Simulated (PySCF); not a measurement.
Geometry (Å), atoms numbered from 1 in this order:
```xyz
18

F     1.054    0.132    2.058
C     0.130   -0.683    1.450
C     0.021   -0.437   -0.027
C     1.029    0.035   -0.756
Si    2.764    0.462   -0.168
C    -1.328   -0.749   -0.592
Si   -2.481    0.775   -0.491
H    -0.828   -0.495    1.950
H     0.447   -1.716    1.651
H     0.830    0.178   -1.812
H     3.575    0.605   -1.385
H     2.777    1.723    0.570
H     3.322   -0.628    0.634
H    -1.230   -1.043   -1.637
H    -1.775   -1.588   -0.057
H    -3.779    0.397   -1.053
H    -1.885    1.867   -1.257
H    -2.650    1.169    0.909
```

Calculated, not measured (PySCF): PBE0/pcSseg-1 with gauge-including orbitals, GFN2-xTB structure. Non-relativistic Hamiltonian, a single conformation, isolated molecule, averaged over atoms made equivalent by symmetry, fast rotation or ring inversion.

δ = σ(ref) − σ, references computed at the same level: TMS for 13C (σ = 186.93 ppm) and 1H (σ = 31.72 ppm) and 29Si (σ = 349.16 ppm); 19F (σ = 170.95 ppm) against CFCl3.

```tsv
atoms	nucleus	count	δ (ppm)
H11/H12/H13	1H	3	4.15
Si7	29Si	1	-66.9
H10	1H	1	?
F1	19F	1	-245.1
Si5	29Si	1	-84.4
H16/H17/H18	1H	3	3.95
H14/H15	1H	2	1.68
C6	13C	1	?
C3	13C	1	?
H8/H9	1H	2	?
C4	13C	1	120.9
C2	13C	1	88.0
```

Fill in the missing shifts.

Answers


- C3: 162.8 ppm, fully substituted alkene carbon; the olefinic region
- C6: 22.2 ppm, allylic sp3 CH2 bonded to Si
- H10: 5.94 ppm, hydrogen on an alkene CH; a vinylic proton, deshielded by the sp2 carbon and the C=C anisotropy
- H8/H9: 5.25 ppm, hydrogen on an allylic sp3 CH2 bonded to F; its carbon carries F, which withdraws density

Shifts are as computed. Against solution values, carbons near 30 ppm lie about +3 ppm off and those near 130 ppm about +5 ppm. Of 1211 compounds with measured shifts, 218 miss one by over three times the rms of a fit or turn the order of signals round; such compounds aren't used in these exercises. Unscaled 19F shifts against computed CFCl3 carry errors that often reach 10 to 50 ppm.

Run time: the PBE0/pcSseg-1 NMR shielding run behind this (18 atoms in its input) took 69 s (wall time) on one thread of Arm Neoverse N1, with a peak memory of 0.85 GiB. The host was shared, so the time is rough.
